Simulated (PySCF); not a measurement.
Mo(CO)6, C6MoO6 (singlet state).
Bonds: Mo1–C2, Mo1–C4, Mo1–C6, Mo1–C8, Mo1–C10, Mo1–C12, C2–O3, C4–O5, C6–O7, C8–O9, C10–O11, C12–O13.

Computed, not measured: PBE0-D3(BJ)/def2-SVP geometry optimisation, gas phase, def2 core potentials past Kr (PySCF).

(1) How far are the bound atoms from Mo1?

(2) List the angles at Mo1.

(3) What is the shape at Mo1?

(4) What are the other bond lengths?

(5) Give some angles away from the centre.

(6) What are the rotational constants (commonest isotopes, rigid rotor)?

Answers

(1) 6 atoms: C8 2.053 Å, C10 2.053 Å, C4 2.053 Å, C2 2.053 Å, C6 2.053 Å, C12 2.053 Å. The nearest atom not counted as bound is O9, at 3.19 Å (others tie with it).

(2) 
```
      angle  degrees  distance of the outer atoms (Å)
C10–Mo1–C12    179.9                             4.11
  C6–Mo1–C8    179.9                             4.11
  C2–Mo1–C4    179.9                             4.11
 C4–Mo1–C12     90.1                             2.91
  C2–Mo1–C6     90.1                             2.91
 C8–Mo1–C10     90.0                             2.90
  C4–Mo1–C6     90.0                             2.90
 C6–Mo1–C12     90.0                             2.90
 C6–Mo1–C10     90.0                             2.90
  C2–Mo1–C8     90.0                             2.90
 C2–Mo1–C10     90.0                             2.90
 C2–Mo1–C12     90.0                             2.90
 C4–Mo1–C10     90.0                             2.90
 C8–Mo1–C12     89.9                             2.90
  C4–Mo1–C8     89.9                             2.90
```

(3) Octahedral: the three widest angles are 179.9°, 179.9° and 179.9°, the others run from 89.9° to 90.1°.

(4) C2–O3 and 5 like bonds 1.141 Å.

(5) Mo1–C2–O3 179.9°.

(6) A = 591.4, B = 591.2, C = 590.8 MHz: a spherical top.

Point group: Oh (every atom within 0.08 Å of its image). Charge 0, singlet. Not checked by PBE0-D3(BJ)/def2-SVP frequencies.

The PBE0-D3(BJ)/def2-SVP geometry optimisation behind this (13 atoms in its input) took 3.2 min on 2 threads of Intel Xeon Platinum 8488C, with a peak memory of 1 GiB. The host was shared with other jobs, which can slow a run.
